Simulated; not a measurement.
Compare A (`[CH3][AlH][SiH2]Cl`) with its isomer B (`[SiH3][CH2][AlH][Cl]`).

Program: an electronic-structure code. Geometries: PBE0-D4/def2-TZVP. ΔE: electronic, gas phase. CCSD(T)/CBS adds triple-zeta CCSD(T) − MP2 to the extrapolated MP2 energy (def2 sets, frozen cores). Functionals use def2-TZVPP. Each species was taken in one conformer, which may not be the lowest.

(1) Which is lower in electronic energy at CCSD(T)/CBS, and by how much? (Estimate.)

(2) Give E(B) − E(A) in kcal/mol with CCSD/def2-TZVPP, PBE0-D4, LDA (SPW92), r2SCAN-D4, B2PLYP, ωB97M-V, MP2/def2-TZVPP. (An estimate is asked.)

(3) Does the order hold for the free energy at 298.15 K (harmonic terms from PBE0-D4)? (Best estimate.)

Largest T1 diagnostic: 0.010.

Answers

(1) The program gave: B, by 21.3 kcal/mol.

(2) The program gave: CCSD/def2-TZVPP -21.6, PBE0-D4 -18.6, LDA (SPW92) -18.4, r2SCAN-D4 -20.8, B2PLYP -21.2, ωB97M-V -22.0, MP2/def2-TZVPP -23.4. None reverses the order clearly.

(3) Computed: Yes: G(B) − G(A) = -20.8 kcal/mol, for one conformer each. Modes under 60 cm⁻¹, often nearly free rotors, make the harmonic entropy too high.

Leaving LDA and LC-ωPBE aside and taking each functional with its dispersion term where it has one, the values, not all of them listed here, spread over 4.7 kcal/mol, from ωB97M-V to PBE-D4. LDA lies −1.4 kcal/mol from PBE without D4. From BLYP to BHLYP (50 % exact exchange), in def2-TZVPP and without D4, E(B) − E(A) moves by −2.7 kcal/mol.

Wall-clock times of runs on species here (10 atoms): PBE-D4/def2-TZVPP single point (2 runs), 7 s each; r2SCAN-D4/def2-TZVPP single point (2 runs), 11 to 12 s each; wB97M-V/def2-TZVPP single point (2 runs), 27 to 30 s each; CCSD(T)/def2-TZVPP single point (2 runs), 6.2 to 9.3 min each. They ran on 2 threads of AMD EPYC or Intel Xeon Platinum 8259CL. The hosts were shared, and the program was a development build.
